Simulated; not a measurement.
Dispersion coefficients C6 (hartree bohr^6) between ground-configuration atoms and ions, from the Casimir-Polder integral (3/pi) of alpha_A(iw) alpha_B(iw). Calculated with a radial shooting solver on a logarithmic mesh with Libxc functionals: scalar-relativistic Kohn-Sham, LDA (Slater exchange, VWN5 correlation), spin-polarised, spherical densities, finite nucleus; open shells are filled with parallel spins first; Fermi nuclear charge, rms radius of each element as measured or else 0.836 A^(1/3) + 0.57 fm. Response by self-consistent Sternheimer equations with the Hartree and adiabatic LDA kernel, the relativistic mass of each level held fixed and spin-orbit coupling left out.

\begin{tabular}{lrrrrrrr}
C6 & Mg & Mg+ & Mg2+ & Mg3+ & Mg4+ & Mg5+ & Mg6+ \\ \hline
Mg & 618.1 &  &  &  &  &  &  \\
Mg+ & 277.1 & 124.7 &  &  &  &  &  \\
Mg2+ & 8.997 & 4.433 & 0.6232 &  &  &  &  \\
Mg3+ & 6.371 & 3.148 & 0.4571 & 0.3363 &  &  &  \\
Mg4+ & 5.054 & 2.490 & 0.3521 & 0.2592 & 0.2000 &  &  \\
Mg5+ & 4.554 & 2.225 & 0.2872 & 0.2109 & 0.1629 & 0.1335 &  \\
Mg6+ & 4.099 & 1.989 & 0.2374 & 0.1737 & 0.1343 & 0.1107 & 0.09242 \\
\end{tabular}

Static polarisabilities (bohr^3): Mg ([Ne] 3s2) 70.99, Mg+ ([Ne] 3s1) 30.32, Mg2+ ([Ne]) 0.5134, Mg3+ ([He] 2s2 2p5) 0.3623, Mg4+ ([He] 2s2 2p4) 0.2910, Mg5+ ([He] 2s2 2p3) 0.2697, Mg6+ ([He] 2s2 2p2) 0.2471. The combination rule 2 Ca Cb / ((alpha_b/alpha_a) Ca + (alpha_a/alpha_b) Cb) gives 0.3530 for Mg2+-Mg4+, against 0.3521 from the integral.

Run times: 7 timed runs behind this needed 0.26 to 0.43 s of wall time each (median 0.33 s), on one thread (processor not recorded).
